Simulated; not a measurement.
Harmonic frequencies (cm⁻¹) at PBE0-D4/def2-TZVP from the program: 69, 88, 153, 186, 211, 270, 288, 369, 512, 652, 742, 753, 862, 878, 1064, 2433, 2665, 2699.

Each molecule was computed in one conformer, which needn't be the lowest.

Which molecule is it?
A. `SP([SeH])BCl`
B. `BC=C=O`
C. `[SiH3][SiH2]I`
D. `OC(O)Cl`

A.

Wall times of runs on species here: PBE0-D4/def2-TZVP vibrational analysis (4 runs), 47 s to 3.2 min each. They ran on 2 to 4 threads of Arm Neoverse V1 or Arm Neoverse V2. Shared hosts; development build.
